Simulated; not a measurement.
Reactions of `FCCC[SiH3]`.

Isolated molecules relaxed with PBE0-D4/def2-TZVP; ΔE leaves out vibrations. CBS: MP2 limit from def2 TZ/QZ plus the TZ coupled-cluster correction, frozen cores. This one scheme is used for every species. Elements past krypton have def2 core potentials. For Sn outer-core shells are correlated without core-valence functions, which leaves a few kJ/mol of doubt a bond. One conformer a species, not always the lowest.

Problem. Order these by ΔE at CCSD(T)/CBS, lowest first. (An estimate is asked.)
A. `FCCC[SiH3]` + `[OH][Sn][Cl]` → `[SiH3][O][Sn][Cl]` + `CCCF`
B. `FCCC[SiH3]` + `COBCl` → `[SiH3]OBCl` + `CCCCF`
C. `FCCC[SiH3]` + `SS` → `[SiH3]CCSS` + `CF`
D. `FCCC[SiH3]` + H–F → `FCCF` + `C[SiH3]`
E. `FCCC[SiH3]` + `CB(O)O` → `CB(O)OCF` + `CC[SiH3]`
F. `FCCC[SiH3]` + `CO[SiH2]S` → `[SiH3]O[SiH2]S` + `CCCCF`
G. `FCCC[SiH3]` + `BOCO` → `BOCO[SiH3]` + `CCCF`

Solution. F (-175.0 kJ/mol), B (-149.3 kJ/mol), A (-121.4 kJ/mol), G (-91.5 kJ/mol), C (+6.2 kJ/mol), E (+17.7 kJ/mol), D (+44.3 kJ/mol).

Largest T1 diagnostic: 0.017, for `[OH][Sn][Cl]`.

Wall-clock times of runs on species here: PBE0-D4/def2-TZVP vibrational analysis (18 runs), 1.2 s to 3.7 min each. They ran on 2 to 4 threads of various AMD EPYC, Arm Neoverse and Intel Xeon processors (where recorded), plus one NVIDIA H100 GPU for one of the runs. Some shared hosts and GPUs; development build.
